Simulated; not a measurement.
Results of a calculation; reference values are marked as such.
Problem. Ionisation of Db2+, [Rn] 5f14 6d2 7s1, to Db3+, [Rn] 5f14 6d2, under several functionals. Dirac Kohn-Sham, spin-unpolarised, spherical densities, finite nucleus; open shells fill j = l - 1/2 first; a radial shooting solver on a logarithmic mesh with Libxc functionals. Known Delta-SCF values: OLYP 23.922 eV; BLYP 24.402 eV; exchange-only LDA 23.529 eV. What does LDA (Slater exchange, VWN5 correlation) give, and what is its highest occupied eigenvalue?

Solution. 24.667 eV by Delta-SCF; the 6d3/2 eigenvalue is -19.634 eV. NIST: 23 eV (theoretical).

Beside tabulated values, note that spin-unpolarised runs miss the spin-polarisation part of the exchange energy of open shells.

Cost: 18 timed runs behind this took 0.19 to 0.21 s of wall time each (median 0.2 s), on one thread (processor not recorded).
